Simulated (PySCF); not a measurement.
Finite-field polarisability of Ar (argon, neutral)

[Ar], closed-shell 1S. Computed with PySCF 2.14 in aug-cc-pV(Q+d)Z with one added diffuse shell each of s, p, d, f, g type (8s7p6d4f3g, 114 functions), with the non-relativistic Hamiltonian (point nucleus). Frozen: [Ne]. Energy changes in a uniform field (μhartree):

| axis | F (au) | HF | MP2 | CCSD | CCSD(T) |
| --- | --- | --- | --- | --- | --- |
| x | 0.0043 | -99.459 | -103.334 | -102.089 | -102.984 |
| x | 0.0086 | -397.987 | -413.524 | -408.535 | -412.123 |

Derive α along x at CCSD(T) from the two fields.

With ΔE = −αF²/2 − γF⁴/24, α = −(16 ΔE(F) − ΔE(2F))/(6F²) = 11.14 bohr³.

And the mean polarisability at each level?

HF 10.76, MP2 11.18, CCSD 11.04, CCSD(T) 11.14 bohr³. Reference: 11.083 ± 0.007 bohr³ (recommended; Schwerdtfeger and Nagle, table of static dipole polarizabilities (2023 update)).

The same two fields give the second hyperpolarisability, to two digits from the fit; its basis error is larger: HF 890, MP2 1100, CCSD 1000, CCSD(T) 1100 au.

Run time: the PySCF run behind this needed 58 s on one thread of Arm Neoverse V2. The host was shared with other jobs, which can slow a run. Work shared with other runs, such as the integrals, isn't counted.
